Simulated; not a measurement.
Computed with an electronic-structure code on PBE0-D4/def2-TZVP structures; ΔE is electronic, products minus reactants. CCSD(T)/CBS adds triple-zeta CCSD(T) − MP2 to the extrapolated MP2 energy (def2 sets, frozen cores). This one scheme is used for every species. DFT in def2-TZVPP. B3LYP here is the variant with VWN-RPA as its local correlation; programs differ in this. HSE06 is defined as in plane-wave codes. One conformer a species, not always the lowest.

Reaction (silylene formation by 1,1-elimination): `C[SiH](N)CO` → ethanol + `N[SiH]`

| level | ΔE (kJ/mol) | difference from CCSD(T)/CBS |
| --- | --- | --- |
| LDA (SPW92) | 202.8 | 21.9 |
| PBE-D4 | 179.3 | -1.6 |
| revPBE-D4 | 177.3 | -3.6 |
| BLYP-D4 | 162.8 | -18.1 |
| r2SCAN-D4 | 196.5 | 15.6 |
| B97M-V | 177.3 | -3.6 |
| B3LYP-D4 | 174.0 | -6.9 |
| r2SCANh-D4 | 198.0 | 17.1 |
| HSE06-D4 | 189.5 | 8.6 |
| BHLYP-D4 | 184.6 | 3.7 |
| CAM-B3LYP-D4 | 181.1 | 0.2 |
| ωB97X-V | 189.2 | 8.3 |
| ωB97M-V | 178.5 | -2.4 |
| B2PLYP | 169.2 | -11.7 |
| PBE-QIDH | 193.8 | 12.9 |
| PBE | 167.6 | -13.3 |
| revPBE | 151.0 | -29.9 |
| BLYP | 139.1 | -41.8 |
| r2SCAN | 193.2 | 12.3 |
| PBE0 | 179.7 | -1.2 |
| r2SCANh | 194.4 | 13.5 |
| r2SCAN0 | 196.2 | 15.3 |
| HSE06 | 179.7 | -1.2 |
| BHLYP | 169.7 | -11.2 |
| CAM-B3LYP | 170.4 | -10.5 |
| LC-ωPBE | 195.7 | 14.8 |
| HF/def2-SVP | 145.9 | -35.0 |
| MP2/def2-SVP | 166.3 | -14.6 |
| CCSD/def2-SVP | 145.0 | -35.9 |
| CCSD(T)/def2-SVP | 146.0 | -34.9 |
| HF/def2-TZVPP | 154.6 | -26.3 |
| MP2/def2-TZVPP | 191.1 | 10.2 |
| SCS-MP2/def2-TZVPP | 176.8 | -4.1 |
| CCSD/def2-TZVPP | 170.5 | -10.4 |
| CCSD(T)/def2-TZVPP | 173.7 | -7.2 |
| HF/def2-QZVPP | 154.7 | -26.2 |
| MP2/def2-QZVPP | 195.2 | 14.3 |
| SCS-MP2/def2-QZVPP | 181.3 | 0.4 |
| HF/CBS(def2) | 154.7 | -26.2 |
| MP2/CBS(def2) | 198.2 | 17.3 |
| CCSD(T)/CBS | 180.9 | 0 |

Largest T1 diagnostic among the species: 0.015.

The D4 term adds +18.5 kJ/mol with B3LYP and +10.3 kJ/mol with PBE0; it sums over pairs of atoms, weighted by their polarisabilities, and B3LYP, whose exchange is more repulsive, gets the larger term. Leaving LDA and LC-ωPBE aside and taking each functional with its dispersion term where it has one, the values, not all of them listed here, spread over 37.3 kJ/mol, from BLYP-D4 to r2SCAN0-D4. LDA lies +35.2 kJ/mol from PBE without D4. From PBE to PBE0 (25 % exact exchange), in def2-TZVPP and without D4, ΔE moves by +12.1 kJ/mol.

CCSD(T)/CBS has its own doubt, a few kJ/mol and more with outer-core shells, so smaller differences from it don't rank the levels.

Wall-clock times of runs on species here (5 to 14 atoms): BLYP-D4/def2-TZVPP single point (3 runs), 0.75 to 2.8 s each; PBE0-D4/def2-TZVPP single point (3 runs), 0.96 to 4.1 s each; B3LYP-D4/def2-TZVPP single point (3 runs), 1 to 7 s each; r2SCANh-D4/def2-TZVPP single point (3 runs), 1.5 to 7 s each; PBE0-D4/def2-TZVP relaxation (3 runs), 7 to 32 s each; PBE0-D4/def2-TZVP vibrational analysis (3 runs), 22 s to 4.1 min each. They ran on 2 to 4 threads of AMD EPYC 7R13 or Arm Neoverse V1 (where recorded). Some hosts were shared, so the times are rough. The program was a development build.
